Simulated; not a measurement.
Relaxation path of [Cl4HSi2]+ (multiplicity 1). Method: r2SCAN/def2-TZVP, unrestricted.

```xyz
7

Cl     2.1302    -1.9557    -0.1408
Si     1.2832    -0.1925     0.0774
Cl     2.5061     1.3159     0.4739
Si    -1.1044     0.1045    -0.1718
Cl    -1.9479    -0.7737     1.4092
Cl    -1.4391     2.0935    -0.2252
H     -1.4281    -0.5919    -1.4227
```
Charge +1, spin multiplicity 1.

Energy above the end point at the optimiser's evaluations (trial steps that it rejected included):

```
evaluation | kcal/mol
        1 | ############################## 0.91
        2 | ################ 0.50
        3 | ########## 0.32
        4 | ####### 0.20
        5 | #### 0.13
        6 | ## 0.07
        7 | # 0.04
        8 | # 0.03
        9 | # 0.02
       10 |  0.01
       11 |  0.01
       12 |  0.00
       13 |  0.00
       14 |  0.00
       15 |  0.00
       16 |  0.00
       17 |  0.00
```

Distances along the way (Å):

```tsv
evaluation	Si2–Si4	Si4–Cl5	Si4–Cl6
1	2.42	2.00	2.02
4	2.40	2.01	2.00
7	2.39	2.02	2.00
10	2.39	2.02	2.00
13	2.39	2.02	2.00
17	2.39	2.02	2.00
```

Outcome: the intended bonds are there; very flat minimum (lowest mode 12 cm⁻¹; its symmetry is not resolved) (C1). No other multiplicity that converged ends lower. <S²> = 0.00.
